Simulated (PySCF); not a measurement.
C2H6Mg, SMILES [CH3][Mg][CH3]. Heavy atoms are numbered as in [Mg:1]([CH3:2])[CH3:6]. Hydrogens are named by the atom that carries them.

The structure is a stationary point at TPSSh-D3(BJ)/def2-TZVP. The isomer is the one that the SMILES or the coordinates give; other isomers of the formula were not compared.

All values below come from PySCF with ωB97X/def2-TZVPD.

Atomic charges (e), one atom of each kind:

```tsv
atom	IAO	meta-Löwdin
Mg1	1.37	1.27
C2 (CH3)	-1.07	-0.93
H on C2	0.13	0.10
```
